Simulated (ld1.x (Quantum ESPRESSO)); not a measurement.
## LDA (PZ) RRKJ dataset for Bi (Z = 83), scalar-relativistic all-electron reference.

The input file (ld1.x (Quantum ESPRESSO) 7.5):

```
&input
   title='Bi', zed=83., rel=1, dft='PZ', iswitch=3,
   config='[Xe] 4f14 5d10 6s2 6p1',
   nld=2, rlderiv=2.00, eminld=-4.0, emaxld=5.0, deld=0.02
 /
 &inputp
   pseudotype=2, tm=.false., lloc=1,
   nlcc=.true., new_core_ps=.true., rcore=1.50,
   file_pseudopw='Bi.UPF', file_wfcaegen='ae.wfc', file_wfcncgen='nc.wfc', file_beta='beta', file_chi='chi'
 /
2
6S  1  0   2.00   0.00  1.45  1.45  0.0
6P  2  1   1.00   0.00  1.85  1.85  0.0
 &test
   configts(1)='6s2 6p1'
 /
```

Command:

```bash
ld1.x < Bi.in > Bi.out
```

Resulting log (shortened: banner, matrices, multipoles, cross overlaps and the repeated all-electron block are left out):

```
[... start of the log left out ...]
     s(3S/3S) =  1.000000  <r> =   0.1717  <r2> =    0.0337  r(max) =   0.1582
     s(3P/3P) =  1.000000  <r> =   0.1738  <r2> =    0.0350  r(max) =   0.1582
     s(4S/4S) =  1.000000  <r> =   0.3773  <r2> =    0.1606  r(max) =   0.3565
     s(4P/4P) =  1.000000  <r> =   0.4029  <r2> =    0.1844  r(max) =   0.3748
     s(3D/3D) =  1.000000  <r> =   0.1575  <r2> =    0.0290  r(max) =   0.1295
     s(5S/5S) =  1.000000  <r> =   0.8298  <r2> =    0.7714  r(max) =   0.7739
     s(5P/5P) =  1.000000  <r> =   0.9472  <r2> =    1.0113  r(max) =   0.8553
     s(4D/4D) =  1.000000  <r> =   0.4227  <r2> =    0.2061  r(max) =   0.3795
     s(4F/4F) =  1.000000  <r> =   0.4410  <r2> =    0.2322  r(max) =   0.3434
     s(5D/5D) =  1.000000  <r> =   1.2271  <r2> =    1.7386  r(max) =   1.0316
     s(6S/6S) =  1.000000  <r> =   2.0642  <r2> =    4.7748  r(max) =   1.8334
     s(6P/6P) =  1.000000  <r> =   2.6032  <r2> =    7.6184  r(max) =   2.2675

     ------------------------ End of All-electron run ------------------------

     --------------------- Generating NC pseudopotential ---------------------

      Generating local pot.: lloc=1, matching radius rcloc =   1.8500

      Computing core charge for nlcc:

       r > 1.50 : true rho core
      Core charge pseudized with two Bessel functions
      Integrated core pseudo-charge :  22.77
     Message from routine compute phi:
     negative determinant

      ld=   1.108473 f2ae  2.740501 faenor  0.158541
           0        1284        1283   100.09896956411488

 %%%%%%%%%%%%%%%%%%%%%%%%%%%%%%%%%%%%%%%%%%%%%%%%%%%%%%%%%%%%%%%%%%%%%%%%%%%%%%
     Error in routine compute_chi (1):
     n is too large
 %%%%%%%%%%%%%%%%%%%%%%%%%%%%%%%%%%%%%%%%%%%%%%%%%%%%%%%%%%%%%%%%%%%%%%%%%%%%%%

     stopping ...
```

The run stopped because the Bessel-function wave could not be built (negative determinant in compute_phi), and the routine for χ then failed on it.

The run took about 1.1 s on one core of a shared server CPU.
